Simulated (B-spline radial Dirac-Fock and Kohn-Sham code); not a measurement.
U⁴⁺: M4-N67N67 lines in intermediate coupling

System: uranium as U⁴⁺, 1s2 2s2 2p6 3s2 3p6 3d10 4s2 4p6 4d10 4f14 5s2 5p6 5d10 5f2 6s2 6p6.

Input file task.json (cfg lists n, l and occupation; rrms is the nuclear radius in fm):

```json
{"items": [{
  "Z": 92,
  "q": 4,
  "cfg": [[1, 0, 2], [2, 0, 2], [2, 1, 6], [3, 0, 2], [3, 1, 6], [3, 2, 10], [4, 0, 2], [4, 1, 6], [4, 2, 10], [4, 3, 14], [5, 0, 2], [5, 1, 6], [5, 2, 10], [5, 3, 2], [6, 0, 2], [6, 1, 6]],
  "A": 238,
  "rrms": 5.8571,
  "do": ["binding", "quiet", "double"]
}]}
```

Launch: `python xray_run.py task.json out`

Calculated with an atomic code on a B-spline grid, using relaxed Dirac-Fock hole states (ΔSCF) with Breit and QED corrections and a finite nucleus. The two-hole levels come from diagonalising the Coulomb interaction among the jj configurations; intensities are independent-particle Coulomb rates. Kinetic energies are from the vacuum level. Electron correlation is not included. Open outer shells are spectators and are not coupled to the holes.

| kinetic energy (eV) | J | leading jj holes (weight) | leading LS term (weight) | intensity (%) |
| --- | --- | --- | --- | --- |
| 2844.1 | 0 | N6N6 (0.92) | ¹S0 (0.71) | 0.8 |
| 2856.2 | 2 | N6N6 (0.91) | ¹D2 (0.48) | 4.3 |
| 2861.3 | 4 | N6N6 (0.99) | ³H4 (0.65) | 20.5 |
| 2862.6 | 1 | N6N7 (1.00) | ³P1 (1.00) | 0.5 |
| 2864.2 | 6 | N6N7 (0.97) | ¹I6 (0.96) | 50.9 |
| 2865.9 | 2 | N6N7 (0.87) | ³P2 (0.57) | 1.1 |
| 2868.0 | 0 | N7N7 (0.92) | ³P0 (0.71) | 0.0 |
| 2870.8 | 3 | N6N7 (1.00) | ³F3 (1.00) | 2.6 |
| 2871.2 | 4 | N6N7 (0.99) | ³F4 (0.36) | 7.4 |
| 2873.0 | 5 | N6N7 (1.00) | ³H5 (1.00) | 11.1 |
| 2876.4 | 2 | N7N7 (0.94) | ¹D2 (0.52) | 0.3 |
| 2881.6 | 4 | N7N7 (1.00) | ³F4 (0.60) | 0.2 |
| 2883.1 | 6 | N7N7 (0.97) | ³H6 (0.96) | 0.4 |

The strongest line, by its leading LS label ¹I6, lies at 2864.2 eV. The mean weight of the leading component is 0.96 in jj and 0.73 in LS coupling, so jj labels describe these levels better.
